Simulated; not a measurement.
Input:

```yaml
crystal:
  lattice:
    - [7.67918, 0.0, 0.0]
    - [3.83959, 6.650365, 0.0]
    - [0.0, 0.0, 18.128765]
  atoms:
    - { symbol: H, position: [0.16666666, 0.16666666, 0.05516096] }
    - { symbol: H, position: [0.66666664, 0.16666666, 0.05516096] }
    - { symbol: H, position: [0.16666666, 0.66666663, 0.05516096] }
    - { symbol: H, position: [0.66666664, 0.66666663, 0.05516096] }
    - { symbol: Si, position: [0.16666666, 0.16666666, 0.13790239] }
    - { symbol: Si, position: [0.66666664, 0.16666666, 0.13790239] }
    - { symbol: Si, position: [0.16666666, 0.66666663, 0.13790239] }
    - { symbol: Si, position: [0.66666664, 0.66666663, 0.13790239] }
    - { symbol: Si, position: [-0.16666666, 0.33333332, 0.18113495] }
    - { symbol: Si, position: [0.33333332, 0.33333332, 0.18113495] }
    - { symbol: Si, position: [-0.16666666, 0.83333329, 0.18113495] }
    - { symbol: Si, position: [0.33333332, 0.83333329, 0.18113495] }
    - { symbol: Si, position: [-0.16666666, 0.33333332, 0.31083264] }
    - { symbol: Si, position: [0.33333332, 0.33333332, 0.31083264] }
    - { symbol: Si, position: [-0.16666666, 0.83333329, 0.31083264] }
    - { symbol: Si, position: [0.33333332, 0.83333329, 0.31083264] }
    - { symbol: Si, position: [0.0, 0.0, 0.35406521] }
    - { symbol: Si, position: [0.49999998, 0.0, 0.35406521] }
    - { symbol: Si, position: [0.0, 0.49999997, 0.35406521] }
    - { symbol: Si, position: [0.49999998, 0.49999997, 0.35406521] }
    - { symbol: F, position: [0.49999998, 0.0, 0.44839044] }
    - { symbol: F, position: [0.0, 0.49999997, 0.44839044] }
    - { symbol: F, position: [0.49999998, 0.49999997, 0.44839044] }
    - { symbol: B, position: [1.00831445, 0.24586644, 0.56036718], spin: 1.0 }
    - { symbol: Cl, position: [0.79327006, 0.22432098, 0.57476419] }
    - { symbol: Cl, position: [1.24490052, 0.03082867, 0.57476419] }
    - { symbol: Cl, position: [0.98677278, 0.48244967, 0.57476419] }
magnetization:
  spin_polarized: true
basis:
  ecutwfc: 420.0
kpoints:
  mp_grid: { grid: [2, 2, 1] }
hamiltonian:
  xc: pbesol
  pseudopotentials: { kind: paw, paw: { folder: soft_1 } }
scf:
  occupations: { method: fermi_dirac, width: 0.02 }
  lower_state_search: "off"
relax:
  f_tol: 0.03
  max_steps: 60
  adjacent_minimum: "off"
  constraints: [{ sites: [0, 1, 2, 3, 4, 5, 6, 7] }]
```

Run as:

```bash
$ dft run input.yaml --threads 4 --pin off --max-ram 10240MiB --backend cpu --events-out ev --progress --plain --runs-dir out
```

Hardware: 4 threads of Arm Neoverse V2, on a shared host.

Roughly how long does this run take, and how much memory?

110 s, with a peak of 2 GiB, for 13 ionic steps.
